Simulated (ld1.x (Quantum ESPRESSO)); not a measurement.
# Scattering properties, RRKJ potential for molybdenum (Mo)

Mo, norm-conserving RRKJ (Kleinman–Bylander form), made with ld1.x (Quantum ESPRESSO) 7.5 (PBEsol, non-relativistic). Core [Ar] 3d10, reference 4s2 4p6 4d5 5s1 5p0. Waves: 4s (bound): rc 1.75 bohr; 4d (bound): rc 1.45 bohr; 4p (bound): rc 1.35 bohr. Local part: the p channel. Core correction: Bessel-smoothed model core inside 0.95 bohr. rho0 = 0.001.

Occupied shells without a wave of their own: 5s. They enter only through the test configuration that unscreens the potential, and ld1.x also counts them in the model core charge.

The phase is arctan(r·u′/u) with u = r·R(r), unwrapped; energies in Ry, scanned from -6 to 5 Ry. A pole is an energy at which the radial function vanishes at the test radius. The pseudo phase is shifted by a multiple of π to meet the all-electron one at the reference energy, and phase errors are pseudo minus all-electron; the curves can meet again beyond the range given. Levels narrower than the energy grid can be missing from the lists of poles.

**Question.** For each channel, where are the poles, and over which energies does the pseudopotential scatter like the atom?

**Answer.**

```csv
channel,radius (bohr),reference energy (Ry),"poles, all-electron","poles, pseudo",unbroken range about the reference energy with phases within 0.05 rad,phase error 1 Ry above the reference energy (rad)
s,1.90,-4.46,-3.84,-3.84,below 2.1,-0.000
p,1.90,-2.77,-1.84,-1.84,below 2.8,-0.001
d,1.90,-0.29,1.67,1.65,the whole range,-0.001
```

ld1.x takes every shell without a wave as core, so the model core holds the 5s electrons as well and exchange and correlation see them twice. This cancels in the reference configuration, but the file is broken for other ones, and its errors say nothing about a proper core correction.

Phases in the s channel:

| E (Ry) | all-electron | pseudo |
| --- | --- | --- |
| -6.00 | 1.166 | 1.166 |
| -5.74 | 1.099 | 1.099 |
| -5.48 | 0.983 | 0.983 |
| -5.22 | 0.735 | 0.734 |
| -4.96 | 0.073 | 0.072 |
| -4.70 | -0.875 | -0.875 |
| -4.44 | -1.291 | -1.291 |
| -4.18 | -1.461 | -1.461 |
| -3.92 | -1.550 | -1.550 |
| -3.66 | -1.607 | -1.607 |
| -3.40 | -1.646 | -1.647 |
| -3.14 | -1.677 | -1.677 |
| -2.88 | -1.702 | -1.702 |
| -2.62 | -1.723 | -1.724 |
| -2.36 | -1.743 | -1.744 |
| -2.10 | -1.761 | -1.762 |
| -1.84 | -1.779 | -1.780 |
| -1.58 | -1.797 | -1.798 |
| -1.32 | -1.816 | -1.817 |
| -1.06 | -1.835 | -1.837 |
| -0.80 | -1.855 | -1.858 |
| -0.54 | -1.878 | -1.880 |
| -0.28 | -1.902 | -1.906 |
| -0.02 | -1.930 | -1.935 |
| 0.24 | -1.962 | -1.968 |
| 0.50 | -1.999 | -2.006 |
| 0.76 | -2.044 | -2.053 |
| 1.02 | -2.097 | -2.109 |
| 1.28 | -2.164 | -2.180 |
| 1.54 | -2.248 | -2.270 |
| 1.80 | -2.356 | -2.388 |
| 2.06 | -2.498 | -2.543 |
| 2.32 | -2.685 | -2.745 |
| 2.58 | -2.920 | -2.998 |
| 2.84 | -3.192 | -3.281 |
| 3.10 | -3.468 | -3.555 |
| 3.36 | -3.710 | -3.786 |
| 3.62 | -3.904 | -3.966 |
| 3.88 | -4.053 | -4.103 |
| 4.14 | -4.165 | -4.206 |
| 4.40 | -4.252 | -4.286 |
| 4.66 | -4.321 | -4.349 |
| 4.92 | -4.375 | -4.400 |

The calculation behind this needed 1 s on one thread (processor not recorded).
